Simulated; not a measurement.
Reactions of `C[CH2][GaH][Cl]`.

Calculated with an electronic-structure code (gas phase, PBE0-D4/def2-TZVP geometries, no zero-point term in ΔE). CCSD(T)/CBS adds triple-zeta CCSD(T) − MP2 to the extrapolated MP2 energy (def2 sets, frozen cores). This one scheme is used for every species, atoms too. Functionals use def2-TZVPP. B3LYP here is the variant with VWN-RPA as its local correlation; programs differ in this. No spin–orbit coupling; open shells (•) take unrestricted orbitals. Spin–orbit coupling would lower the free atoms: a little for F. Elements past krypton have def2 core potentials. Bonds to Ga, Se, Sn are less sure, by a few kJ/mol each and by 10 to 20 or more in all where they break to atoms, as the def2 sets lack core-valence functions. Scalar relativity is left out up to krypton. One conformer a species, not always the lowest.

| reaction | r2SCAN-D4 (eV) | B3LYP-D4 (eV) | MP2/CBS(def2) (eV) | CCSD(T)/CBS(def2) (eV) |
| --- | --- | --- | --- | --- |
| `C[CH2][GaH][Cl]` + `[CH3][SnH]([OH])[F]` → `CC[O][SnH]([CH3])[F]` + `[Cl][GaH2]` | 0.71 | 0.68 | 0.87 | 0.78 |
| `C[CH2][GaH][Cl]` + `C=C` → `C=C[CH2][GaH][Cl]` + CH₄ | -0.38 | -0.34 | -0.35 | -0.29 |
| `C[CH2][GaH][Cl]` + `[SiH3][SeH]` → `[SiH3][Se][GaH][Cl]` + `CC` | -1.35 | -1.33 | -1.35 | -1.31 |
| `C[CH2][GaH][Cl]` + `NC(O)(F)F` → `COC(N)(F)F` + `[CH3][GaH][Cl]` | 0.29 | 0.28 | 0.38 | 0.33 |
| `C[CH2][GaH][Cl]` + `CCNC` → `CC[N](C)[GaH][Cl]` + `CC` | -0.68 | -0.70 | -0.73 | -0.69 |
| `C[CH2][GaH][Cl]` + CH₄ → `[CH3][GaH][Cl]` + `CC` | -0.06 | -0.04 | -0.03 | -0.04 |
| `C[CH2][GaH][Cl]` + `[CH3]`• → `C[CH2][Ga][Cl]`• + CH₄ | -1.29 | -1.41 | -1.31 | -1.26 |
| `C[CH2][GaH][Cl]` + F• → `C[CH2][Ga][Cl]`• + H–F | -2.57 | -2.58 | -2.81 | -2.54 |
| `C[CH2][GaH][Cl]` + `OBF` → `CCOBF` + `[Cl][GaH2]` | 0.67 | 0.65 | 0.85 | 0.76 |
| `C[CH2][GaH][Cl]` + `CNCO` → `CN(C)CO` + `[CH3][GaH][Cl]` | 0.01 | 0.03 | 0.03 | 0.04 |

Largest T1 diagnostic: 0.013, for `[CH3][SnH]([OH])[F]`.

Wall-clock times of runs on species here (2 to 15 atoms): PBE0-D4/def2-TZVPP single point (22 runs), 0.15 to 11 s each on 2 to 4 threads, plus one NVIDIA H100 GPU for 2 of the runs; PBE0-D4/def2-TZVP vibrational analysis (19 runs), 1.2 s to 3.9 min each on 2 to 4 threads, plus one NVIDIA H100 GPU for one of the runs. They ran on various AMD EPYC, Arm Neoverse and Intel Xeon processors (where recorded). Some hosts and some GPUs were shared, and the program was a development build.
